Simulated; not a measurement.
The numbers below are computed, except where a source is named.
Correlation energies from several functionals, in hartree. Species: O+ [He] 2s2 2p3; Bk4+ [Rn] 5f7; No+ [Rn] 5f14 7s1; C3+ [He] 2s1; Kr3+ [Ar] 3d10 4s2 4p3. Level of theory: non-relativistic Kohn-Sham, r2SCAN, spin-polarised, spherical densities, point nucleus; meta-GGA in the generalised Kohn-Sham scheme (a radial shooting solver on a logarithmic mesh with Libxc functionals). Every spin shell is full or empty, so the densities are truly spherical. Functionals are evaluated on that one density, not self-consistently.

functional	O+	Bk4+	No+	C3+	Kr3+
PW92	-0.45932	-10.084	-10.936	-0.20312	-3.0860
VWN5	-0.46197	-10.124	-10.979	-0.20411	-3.1007
PZ	-0.45221	-10.088	-10.949	-0.20231	-3.0800
Wigner	-0.27342	-4.9882	-5.4697	-0.11258	-1.6972
Chachiyo	-0.44424	-9.9747	-10.826	-0.19953	-3.0404
PBE	-0.18826	-6.0089	-6.5950	-0.056522	-1.6302
LYP	-0.20688	-5.1588	-5.6238	-0.071175	-1.6223
TPSS	-0.19352	-6.0061	-6.5899	-0.054648	-1.6336
revTPSS	-0.20125	-6.0482	-6.6356	-0.057279	-1.6565
r2SCAN	-0.19026	-6.0621	-6.6635	-0.054595	-1.6459
B95	-0.20804	-7.5372	-8.2475	-0.073135	-1.9800
Tao-Mo	-0.16180	-5.8951	-6.4772	-0.039294	-1.5592

Timing: 5 timed runs behind this needed 0.07 to 0.3 s of wall time each (median 0.14 s), on one thread (processor not recorded).
